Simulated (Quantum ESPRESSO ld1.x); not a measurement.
Fm85+, configuration [Ne] 3s2 3p3 (the NIST ground configuration). Calculated with ld1.x of Quantum ESPRESSO 7.5: Dirac Kohn-Sham, PBEsol, spin-unpolarised, spherical densities, point nucleus; open shells are shared between the two j in proportion to 2j + 1.

Spin-orbit splittings of the eigenvalues, e(l+1/2) - e(l-1/2), with zeta = 2 splitting/(2l+1) and mean radii in bohr:

| shell | occ. | splitting (eV) | zeta (eV) | <r> j=l-1/2 | <r> j=l+1/2 |
|---|---|---|---|---|---|
| 2p | 6 | 5977 | 3985 | 0.03910 | 0.05017 |
| 3p | 3 | 1635 | 1090 | 0.1127 | 0.1294 |

Cost: the run behind this took 0.56 s on one thread (processor not recorded).
